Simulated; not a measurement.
`C[O][In]([SH])[Cl]`, relaxed with RKS PBE0-D4/def2-TZVP from a GFN2-xTB geometry. The force threshold is 0.005 eV/Å; the program also tests the step.

The species carries charge 0 and has multiplicity 1. In takes the def2 core potential.

Start:

```xyz
9

C    -0.658   -0.794    1.280
O    -0.050   -0.662    0.022
In    0.434    1.089   -0.841
S     1.562    0.598   -2.913
Cl   -0.226    3.022    0.247
H    -1.124   -1.784    1.306
H     0.080   -0.730    2.087
H    -1.438   -0.044    1.451
H     1.420   -0.695   -2.641
```

```
        step  energy (eV)  largest force (eV/Å)  largest move (Å)
           1  -31674.3608                 0.752             0.000
           2  -31674.4245                 0.186             0.093
3 (rejected)  -31674.4234                 0.429             0.195
           4  -31674.4362                 0.115             0.098
           5  -31674.4426                 0.117             0.095
           6  -31674.4444                 0.128             0.053
           7  -31674.4456                 0.035             0.037
           8  -31674.4459                 0.025             0.037
           9  -31674.4461                 0.015             0.021
          10  -31674.4462                 0.032             0.046
          11  -31674.4463                 0.039             0.020
          12  -31674.4466                 0.049             0.028
          13  -31674.4467                 0.045             0.017
          14  -31674.4469                 0.047             0.032
          15  -31674.4469                 0.059             0.031
          16  -31674.4470                 0.052             0.017
          17  -31674.4471                 0.018             0.017
          18  -31674.4472                 0.015             0.023
          19  -31674.4473                 0.007             0.014
          20  -31674.4473                 0.019             0.026
          21  -31674.4474                 0.013             0.007
          22  -31674.4474                 0.011             0.025
          23  -31674.4474                 0.017             0.029
          24  -31674.4474                 0.016             0.009
          25  -31674.4475                 0.012             0.014
          26  -31674.4475                 0.005             0.006
```

End:

```xyz
9

C    -0.650   -0.775    1.371
O     0.020   -0.779    0.132
In    0.370    0.858   -0.896
S     1.534    0.795   -2.938
Cl   -0.456    2.811    0.040
H    -1.480   -1.490    1.335
H     0.034   -1.086    2.168
H    -1.062    0.204    1.646
H     1.690   -0.539   -2.858
```

Hardware: 4 threads of an Arm Neoverse V2 on a shared host. Wall time 120 s, peak host memory 0.69 GiB.
